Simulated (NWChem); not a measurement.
```json
[
 {"": "A", "SMILES": "[NH2][Zr]([Cl])([Cl])[Cl]", "formula": "ZrNH2Cl3", "geometry optimised at": "PBE0/def2-SVP"},
 {"": "B", "SMILES": "[Cl][Al]([SeH])[SeH]", "formula": "AlH2Se2Cl", "geometry optimised at": "PBE0/def2-SVP"},
 {"": "C", "SMILES": "O[Si][SiH3]", "formula": "Si2H4O, singlet", "geometry optimised at": "PBE-D3(BJ)/def2-SVP"},
 {"": "D", "SMILES": "[GaH2][SH]", "formula": "GaH3S", "geometry optimised at": "PBE0/def2-SVP"}
]
```

Task: Rank by dipole moment, lowest first, as NWChem gives it at Hartree-Fock/def2-SVP; def2 core potentials past Kr. Flexible species stand in one conformer each, which need not be the lowest.

Result: C (0.97 D), D (1.47 D), B (2.08 D), A (3.06 D)
